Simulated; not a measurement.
`B/C(C)=C/F` + HBr → `C/C(Br)=C\F` + BH₃  (substitution at a C–B bond)

Program: an electronic-structure code. Geometries: PBE0-D4/def2-TZVP. ΔE: electronic, gas phase. CCSD(T)/CBS is the MP2 limit (def2-TZVPP, def2-QZVPP) plus CCSD(T) − MP2 in def2-TZVPP, frozen cores. This one scheme is used for every species. Double bonds are as drawn, so ΔE can hold a change between cis and trans. Functionals use def2-TZVPP. HSE06 is defined as in plane-wave codes. For Br outer-core shells are correlated without core-valence functions, which leaves a few kJ/mol of doubt a bond. Scalar relativity is left out up to krypton.

```csv
level,ΔE (kcal/mol),difference from CCSD(T)/CBS
LDA (SPW92),28.3,4.4
PBE-D4,25.6,1.7
revPBE-D4,24.8,0.9
BLYP-D4,24.3,0.4
r2SCAN-D4,25.9,2.0
B97M-V,26.6,2.7
r2SCANh-D4,25.8,1.9
r2SCAN0-D4,25.8,1.9
HSE06-D4,25.5,1.6
CAM-B3LYP-D4,24.9,1.0
ωB97X-V,23.7,-0.2
ωB97M-V,24.7,0.8
B2PLYP,24.4,0.5
PBE-QIDH,24.9,1.0
PBE,25.9,2.0
revPBE,25.1,1.2
BLYP,25.0,1.1
r2SCAN,25.9,2.0
r2SCANh,25.9,2.0
r2SCAN0,25.9,2.0
HSE06,25.7,1.8
BHLYP,25.1,1.2
CAM-B3LYP,25.2,1.3
LC-ωPBE,24.6,0.7
RPA@PBE/def2-TZVPP,22.8,-1.1
HF/def2-SVP,25.7,1.8
MP2/def2-SVP,26.0,2.1
CCSD/def2-SVP,25.9,2.0
CCSD(T)/def2-SVP,26.0,2.1
HF/def2-TZVPP,23.9,0.0
MP2/def2-TZVPP,23.2,-0.7
SCS-MP2/def2-TZVPP,22.3,-1.6
CCSD/def2-TZVPP,23.7,-0.2
CCSD(T)/def2-TZVPP,23.7,-0.2
HF/def2-QZVPP,24.1,0.2
MP2/def2-QZVPP,23.4,-0.5
SCS-MP2/def2-QZVPP,22.5,-1.4
HF/CBS(def2),24.1,0.2
MP2/CBS(def2),23.4,-0.5
CCSD/CBS(def2),23.9,0.0
CCSD(T)/CBS,23.9,0
```

Largest T1 diagnostic among the species: 0.012.

At CCSD(T), def2-SVP lies +2.1 kcal/mol from the extrapolated value and def2-TZVPP −0.2 kcal/mol. Leaving LDA and LC-ωPBE aside and taking each functional with its dispersion term where it has one, the values spread over 2.8 kcal/mol, from ωB97X-V to B97M-V. LDA lies +2.4 kcal/mol from PBE without D4.

CCSD(T)/CBS has its own doubt, a few kJ/mol and more with outer-core shells, so smaller differences from it don't rank the levels.

Wall times of runs on species here (2 to 11 atoms): HSE06-D4/def2-TZVPP single point, 0.45 s on 2 threads; B3LYP-D4/def2-TZVPP single point (4 runs), 0.55 to 4.4 s each on 2 to 4 threads; B97M-V/def2-TZVPP single point (4 runs), 1.1 to 10 s each on 2 to 4 threads; PBE0-D4/def2-TZVP vibrational analysis (4 runs), 3.5 s to 2.5 min each on 2 to 4 threads. They ran on various AMD EPYC and Arm Neoverse processors (where recorded). Some hosts were shared, so the times are rough. The program was a development build.
